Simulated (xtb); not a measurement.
xtb was given this input:
```
$ xtb mol.xyz --gfn 1 --chrg 1 --vomega --json

# file mol.xyz
4

O      1.65943916    -0.41995957     0.20770173
C      0.57320951    -0.15369142     0.08329200
S     -0.95546310     0.29395335    -0.18938823
H     -1.42736083    -0.42142851     0.86884578
```

Question: Give the vertical electron affinity (with the method's empirical shift) at the level GFN1-xTB run with xtb 6.7.1.

Answer: 7.56 eV

Question: What vertical ionisation energy (with the method's empirical shift) does GFN1-xTB give?

Answer: 21.84 eV
